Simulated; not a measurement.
Results of a calculation; reference values are marked as such.
Species: Sg2+. Configuration: [Rn] 5f14 6d3 7s1. Code: a radial shooting solver on a logarithmic mesh with Libxc functionals. Model: scalar-relativistic Kohn-Sham, PBE, spin-unpolarised, spherical densities, finite nucleus; Fermi nuclear charge, rms radius 5.97 fm (estimated from 0.836 A^(1/3) + 0.57 fm).

Normalised radial functions P(r) = r R(r), r in bohr:

r              7s       6d
0.002239   0.0596   0.0001
0.003059   0.0632   0.0003
0.004179   0.0627   0.0007
0.005709   0.0554   0.0016
0.007737   0.0389   0.0034
0.01057    0.0103   0.0073
0.01444   -0.0284   0.0152
0.01973   -0.0686   0.0305
0.02695   -0.0912   0.0571
0.03682   -0.0709   0.0976
0.0499     0.0016   0.1442
0.06817    0.0965   0.1739
0.09313    0.1213   0.1381
0.1272     0.0058   0.0022
0.1738    -0.1536  -0.1778
0.2375    -0.1184  -0.2268
0.3218     0.1280  -0.0237
0.4396     0.2307   0.2841
0.6006    -0.0610   0.3212
0.8206    -0.3612  -0.0395
1.121     -0.1975  -0.5115
1.519      0.3002  -0.7628
2.076      0.6865  -0.7167
2.836      0.6687  -0.4774
3.874      0.3772  -0.2198
5.292      0.1199  -0.0633
7.23       0.0182  -0.0095

7s: eigenvalue -21.752 eV, 6 radial nodes at r = 0.0116, 0.0496, 0.129, 0.278, 0.573, 1.28 bohr, <r> = 2.66 bohr, 90 % of the charge inside 3.81 bohr. 6d: eigenvalue -20.144 eV, 3 radial nodes at r = 0.128, 0.329, 0.800 bohr, <r> = 2.06 bohr, 90 % of the charge inside 3.10 bohr.

The calculation behind this took 0.16 s on one thread (processor not recorded).
